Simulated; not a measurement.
C2H6SSi can be A, `C=C([SiH3])S`, or B, `C=C[SiH2]S`.

Program: an electronic-structure code. Geometries: PBE0-D4/def2-TZVP. ΔE: electronic, gas phase. CCSD(T)/CBS adds triple-zeta CCSD(T) − MP2 to the extrapolated MP2 energy (def2 sets, frozen cores). Functionals use def2-TZVPP. Each species was taken in one conformer, which may not be the lowest.

A:

```xyz
10

C    -0.5407    0.2306    1.3025
C     0.2443    0.2274    0.2237
Si   -0.2806   -0.6970   -1.3207
S     1.7899    1.0434    0.1076
H    -1.4867   -0.2990    1.2989
H    -0.2765    0.7529    2.2182
H     0.7221   -1.7383   -1.6639
H    -0.3933    0.2395   -2.4685
H    -1.5959   -1.3264   -1.0446
H     1.8174    1.5668    1.3469
```

B:

Z-matrix (Å, degrees):
```
Si
C 1 1.854
S 1 2.141 2 112.0
H 1 1.487 2 107.7 3 -123.2
H 1 1.485 2 112.2 3 115.4
C 2 1.331 1 122.0 3 120.2
H 2 1.088 1 119.2 3 -58.7
H 3 1.344 1 94.5 2 -57.1
H 6 1.087 2 121.6 1 0.6
H 6 1.086 2 122.3 1 -179.5
```

(1) Which is lower in electronic energy at CCSD(T)/CBS, and by how much? (An estimate is asked.)

(2) Give E(B) − E(A) in kcal/mol with MP2/def2-TZVPP, BLYP-D4, r2SCAN-D4, HF/def2-TZVPP, B2PLYP, LDA (SPW92), ωB97M-V. (Estimate.)

(3) Does the order hold for the free energy at 298.15 K (harmonic terms from PBE0-D4)? (An estimate is asked.)

Largest T1 diagnostic: 0.012.

Answers

(1) The calculation gave: B, by 23.9 kcal/mol.

(2) The program gave: MP2/def2-TZVPP -23.4, BLYP-D4 -21.3, r2SCAN-D4 -23.1, HF/def2-TZVPP -26.3, B2PLYP -23.4, LDA (SPW92) -20.6, ωB97M-V -23.9. None reverses the order clearly.

(3) Computed: Yes: G(B) − G(A) = -22.3 kcal/mol, for one conformer each.

From BLYP to BHLYP (50 % exact exchange), in def2-TZVPP and without D4, E(B) − E(A) moves by −2.3 kcal/mol. Leaving LDA and LC-ωPBE aside and taking each functional with its dispersion term where it has one, the values, not all of them listed here, spread over 2.9 kcal/mol, from BHLYP-D4 to revPBE-D4. LDA lies +1.6 kcal/mol from PBE without D4.

Wall times of runs on species here (10 atoms): BLYP-D4/def2-TZVPP single point (2 runs), 3 to 3.2 s each; PBE-D4/def2-TZVPP single point (2 runs), 3.5 to 3.9 s each; PBE0-D4/def2-TZVPP single point (2 runs), 4.2 to 4.7 s each; B97M-V/def2-TZVPP single point (2 runs), 14 to 15 s each; PBE0-D4/def2-TZVP relaxation (2 runs), 29 to 46 s each; PBE0-D4/def2-TZVP vibrational analysis (2 runs), 2.9 to 3.6 min each. They ran on 2 threads of Arm Neoverse V1 or Arm Neoverse V2. The hosts were shared with other jobs. The program was a development build.
